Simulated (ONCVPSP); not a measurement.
**Transferability test, ONCV potential for Am**

- Element: Am
- Generator: ONCVPSP 4.0.1
- Type: optimised norm-conserving Vanderbilt (ONCV)
- Functional: PW91
- Relativity: scalar-relativistic
- Frozen core: [Xe] 4f14 5d10
- Valence charge: 17
- Reference configuration: 5f7 6s2 6p6 7s2
- Partial waves: 6s+7s: rc 2.15 bohr, ncon 5, nbas 8, qcut 5.5 1/bohr, 2 projectors; 6p: rc 2.05 bohr, ncon 4, nbas 8, qcut 6 1/bohr, 2 projectors, debl 1.3 Ha; d scattering state at 0.04 Ha: rc 2.05 bohr, ncon 4, nbas 8, qcut 5.2 1/bohr, 3 projectors, debl 3.3 Ha; 5f: rc 1.10 bohr, ncon 3, nbas 6, qcut 9.4 1/bohr, 2 projectors, debl 3.8 Ha
- Local potential: polynomial inside 0.80 bohr (lpopt 2, dvloc0 0 Ha)
- Core correction: none

In the d channel the program set the typed energies aside and used 0.050, 3.350, 6.650 Ha.

Energies are relative to the spin-unpolarised reference configuration 5f7 6s2 6p6 7s2; without spin polarisation the order of configurations can differ from experiment. Not all tests gave a result: 1 of 4 tests not solved or not reliable.

```
valence configuration  charge  ΔE all-electron (eV)  error AE − PS (meV)
      5f7 6s2 6p6 7s1      +1                 6.434                 -4.9
      5f7 6s2 6p6 7s0      +2                18.353                  -12
  5f6 6s2 6p6 6d1 7s2       0                 2.640                 +2.9
```

Levels in the configuration 5f6 6s2 6p6 6d1 7s2:

| level | all-electron (eV) | pseudo (eV) |
| --- | --- | --- |
| 5f | -6.028 | -6.100 |
| 6s | -54.086 | -54.156 |
| 6p | -25.374 | -25.375 |
| 7s | -4.495 | -4.504 |
| 6d | -2.146 | -2.122 |

Note: ghosts flagged at negative energy: s at -310.0 eV, p at -94.9 eV; GHOST(+) flagged for d at 172.0 eV. A true bound ghost makes a file unfit for plane-wave use.

Cost: the ONCVPSP run behind this needed 6.6 s of wall time on one thread (processor not recorded).
